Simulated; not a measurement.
Input:
A basis named .json is the Basis Set Exchange file of that set.

Input:
```yaml
crystal:
  periodic: [false, false, false]
  atoms:
    - {symbol: Zr, position_ang: [0.00177991, 0.00247453, -0.04397706]}
    - {symbol: H, position_ang: [1.53398685, -0.06285687, 0.94231603]}
    - {symbol: H, position_ang: [-1.60518343, -0.03612437, 0.81676637]}
basis:
  gaussian:
    orbitals: def2-TZVPPD.json
    fitting: {mean_field: def2-universal-jkfit, correlation: def2-TZVPPD-RIFIT.json}
magnetization: {spin_polarized: false}
correlation: {method: mp2, electrons: outside_noble_gas}
```

Problem. Which total energy does the run end on?

Solution. -47.66690 Eh (RI-MP2/def2-TZVPPD). The basis has 90 functions.

This is an excited singlet: at this geometry the triplet lies 0.18 eV lower at CCSD(T)/CBS(def2-TZVPPD,def2-QZVPPD).
